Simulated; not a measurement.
Input (HF/aug-cc-pVQZ):

Input:
```yaml
crystal:
  periodic: [false, false, false]
  atoms:
    - {symbol: C, position_ang: [0.05719976, -0.03873735, 0.58722222]}
    - {symbol: Br, position_ang: [0.89197257, 1.36575570, -0.04781967]}
    - {symbol: Br, position_ang: [-0.90177825, -1.35911502, -0.05284699]}
basis:
  gaussian:
    orbitals: aug-cc-pVQZ
hamiltonian:
  xc: hf
total_charge: 1
magnetization: {spin_polarized: true, initial_magnetization: 1}
```

Output:

```
Functional definition: HF
integrals: 0.25 GiB planned
1537 factors; their error is unknown
mean field: 1.49 GiB planned
mean field evaluation 1: about -141017.3732 eV, gradient 9.6e0 eV
mean field evaluation 2: about -141018.1654 eV, gradient 4.3e0 eV
mean field evaluation 4: about -141018.4879 eV, gradient 1.1e0 eV
mean field evaluation 8: about -141018.5314 eV, gradient 1.7e-1 eV
mean field evaluation 16: about -141019.2254 eV, gradient 9.5e0 eV
mean field evaluation 32: about -141019.1961 eV, gradient 1.6e0 eV
mean field -141020.38171352 eV, -5182.4034409239 hartree, gradient 1.9e-5 eV, S^2 0.778869; 0 other end points of the search recorded, 0 dependent functions left out
reference -141020.38171352 eV, -5182.4034409239 hartree; 38, 37 occupied and 228, 229 virtual orbitals, 1537 factors
Total energy: -141020.38171352 eV, -5182.4034409239 hartree
```
